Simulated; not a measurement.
Reactions of H$_{4}$S$_{2}$Sn, SMILES `[SH][SnH2][SH]`.

Computed with an electronic-structure code on PBE0-D4/def2-TZVP structures; ΔE is electronic, products minus reactants. CCSD(T)/CBS is the MP2 limit (def2-TZVPP, def2-QZVPP) plus CCSD(T) − MP2 in def2-TZVPP, frozen cores. This one scheme is used for every species. Functionals use def2-TZVPP. B3LYP here is the variant with VWN-RPA as its local correlation; programs differ in this. def2 core potentials past Kr. For Sn outer-core shells are correlated without core-valence functions, which leaves a few kJ/mol of doubt a bond. Scalar relativity is left out up to krypton. Each species was taken in one conformer, which may not be the lowest.

| reaction | B3LYP-D4 (kJ/mol) | PBE0-D4 (kJ/mol) |
| --- | --- | --- |
| `[SH][SnH2][SH]` + `CF` → `F[CH2][SnH2][SH]` + H₂S | 98 | 99 |
| `[SH][SnH2][SH]` + `CNC(O)F` → `[F][SnH2][SH]` + `CNC(O)S` | 20 | 27 |
| `[SH][SnH2][SH]` + `C[SiH3]` → `[SiH3][CH2][SnH2][SH]` + H₂S | 75 | 74 |
| `[SH][SnH2][SH]` + `Cl[CH2][ZnH]` → `[SH][SnH2][Cl]` + `S[CH2][ZnH]` | -44 | -44 |
| `[SH][SnH2][SH]` + `CS[SiH2]S` → `[SH][SnH]([SH])[SH]` + `CS[SiH3]` | -2 | 2 |
| `[SH][SnH2][SH]` + `C[SiH2]C(N)=O` → `C[SiH2][SnH2][SH]` + `NC(=O)S` | 45 | 38 |

Problem. Give the CCSD(T)/CBS values in the same order. (Estimate.)

Solution. Computed: 97, 17, 67, -45, -3, 48 kJ/mol.

Largest T1 diagnostic: 0.015, for `NC(=O)S`.

Wall times of runs on species here (3 to 12 atoms): PBE0-D4/def2-TZVPP single point (18 runs), 0.25 to 4.6 s each on 2 to 4 threads; CCSD(T)/def2-TZVPP single point (16 runs), 0.3 s to 5.4 min each on 2 to 4 threads, plus one NVIDIA H100 GPU for one of the runs. They ran on various AMD EPYC and Arm Neoverse processors (where recorded). Some hosts and some GPUs were shared with other jobs. The program was a development build.
